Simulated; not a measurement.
Species: Ds. Configuration: [Rn] 5f14 6d9 7s1 (a chosen configuration; the ground configuration is not known).

Method: scalar-relativistic Kohn-Sham, exchange-only LDA, spin-polarised, spherical densities, finite nucleus; open shells are filled with parallel spins first (spin-orbit coupling, left out, can overturn this in heavy ions); Fermi nuclear charge, rms radius 6.05 fm (estimated from 0.836 A^(1/3) + 0.57 fm); computed with a radial shooting solver on a logarithmic mesh with Libxc functionals.

Energy parts (hartree):
part                    energy
total              -44641.1510
kinetic             58147.1325
electron-nucleus  -118178.3678
Hartree             16016.3855
exchange             -626.3011

Orbitals (lengths in bohr, moments of r in powers of bohr; <r^-3> diverges for s and p1/2; r(max) is where P^2 peaks):
orbital  occ.  eigenvalue (hartree)  <r^-3>       <r^4>    r(max)
1s up       1             -6717.185       -   7.005e-08  0.005542
1s down     1             -6717.184       -   7.005e-08  0.005542
2s up       1             -1354.925       -   8.636e-06   0.03558
2s down     1             -1354.924       -   8.636e-06   0.03558
2p up       3             -1031.936  106300  0.00001010   0.03265
2p down     3             -1031.935  106300  0.00001010   0.03265
3s up       1             -360.9856       -   0.0003067    0.1027
3s down     1             -360.9849       -   0.0003067    0.1027
3p up       3             -274.5759   27750   0.0004424    0.1106
3p down     3             -274.5752   27750   0.0004424    0.1106
3d up       5             -219.9083    2504   0.0003552   0.09151
3d down     5             -219.9074    2504   0.0003552   0.09151
4s up       1             -101.7093       -    0.005752    0.2275
4s down     1             -101.7081       -    0.005752    0.2275
4p up       3             -73.72297    7985    0.009160    0.2533
4p down     3             -73.72174    7985    0.009160    0.2533
4d up       5             -52.92547   677.7     0.01115    0.2559
4d down     5             -52.92410   677.7     0.01115    0.2559
4f up       7             -33.30080   158.9     0.01028    0.2158
4f down     7             -33.29952   158.9     0.01028    0.2158
5s up       1             -25.65811       -     0.08440    0.4543
5s down     1             -25.65567       -     0.08439    0.4543
5p up       3             -16.36881    2256      0.1529    0.5185
5p down     3             -16.36630    2256      0.1528    0.5185
5d up       5              -8.86703   167.2      0.2680    0.5716
5d down     5              -8.86402   167.3      0.2678    0.5716
5f up       7              -2.00080   27.24      0.7602    0.6402
5f down     7              -1.99512   27.29      0.7525    0.6400
6s up       1              -4.30928       -       1.584    0.9108
6s down     1              -4.29846       -       1.574    0.9104
6p up       3              -1.90882   420.5       4.276     1.109
6p down     3              -1.88811   424.2       4.204     1.108
6d up       5              -0.19143   14.68       42.19     1.502
6d down     4              -0.15325   15.04       44.22     1.490
7s up       1              -0.28242       -       104.8     2.231
7s down     0              -0.23800       -       116.2     2.229

The highest occupied level is 6d down at -4.170 eV. The configuration is held as typed, so some empty levels lie below it. The electron density at the nucleus is 3.346e+07 e/bohr^3 (large components only).

The calculation behind this took 0.39 s of wall time on one thread (processor not recorded).
